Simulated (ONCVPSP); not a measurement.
**Cutoff test, No, ONCV**

```
Element                 : No
Generator               : ONCVPSP 4.0.1
Type                    : optimised norm-conserving Vanderbilt (ONCV)
Functional              : PBE
Relativity              : scalar-relativistic
Frozen core             : [Xe] 4f14 5d10
Valence charge          : 24
Reference configuration : 5f14 6s2 6p6 7s1.75 7p0.25
Partial waves           : 6s+7s: rc 2.25 bohr, ncon 3, nbas 7, qcut 4.5 1/bohr, 3 projectors, debl 3 Ha; 6p+7p: rc 2.15 bohr, ncon 5, nbas 8, qcut 7.2 1/bohr, 2 projectors; d scattering state at 0.34 Ha: rc 2.00 bohr, ncon 4, nbas 8, qcut 4.5 1/bohr, 2 projectors, debl 2.1 Ha; 5f: rc 1.20 bohr, ncon 4, nbas 8, qcut 16.5 1/bohr, 2 projectors, debl 3.3 Ha
Local potential         : polynomial inside 0.90 bohr (lpopt 5, dvloc0 4 Ha)
Core correction         : Teter function fitted to the true core (icmod 2), fcfact 0.6
```

In the d channel the program set the typed energies aside and used 0.050, 2.150 Ha.

Question: For each optimised wave give the share of its norm inside rc, the residual kinetic energy above qcut (Ha) and the cutoffs (Ha) for errors of 10, 1, 0.1 and 0.01 mHa per electron.

Answer:

| wave | norm inside rc | residual KE | 10 mHa | 1 mHa | 0.1 mHa | 0.01 mHa |
| --- | --- | --- | --- | --- | --- | --- |
| 6s | 0.987 | 6.6e-06 | 3.9 | 5.1 | 6.2 | 9.1 |
| 7s | 0.106 | 4.0e-05 | 2.9 | 4.3 | 8.9 | 24.4 |
| s projector 3 | 0.136 | 1.3e-03 | 8.1 | 10.7 | 28.9 | 47.0 |
| 6p | 0.865 | 2.3e-06 | 13.1 | 18.0 | 21.4 | 24.0 |
| 7p | 0.018 | 1.9e-07 | 3.1 | 11.4 | 17.2 | 21.2 |
| d projector 1 | 0.301 | 6.3e-05 | 4.9 | 6.8 | 9.2 | 49.4 |
| d projector 2 | 0.121 | 2.0e-04 | 6.2 | 7.9 | 14.7 | 37.6 |
| 5f | 0.705 | 1.6e-07 | 75.0 | 90.3 | 103.0 | 113.4 |
| f projector 2 | 0.055 | 9.9e-09 | 65.9 | 84.0 | 98.9 | 111.4 |

The occupied waves need 90 Ha and 103 Ha for 1 and 0.1 mHa. Note: ghosts flagged at negative energy: s at -198.0 eV, p at -123.1 eV; GHOST(+) flagged for d at 73.3 eV. A true bound ghost makes a file unfit for plane-wave use. 1 of 4 tests not solved or not reliable.

Cost: the ONCVPSP run behind this took 8 s (wall time) on one thread (processor not recorded).
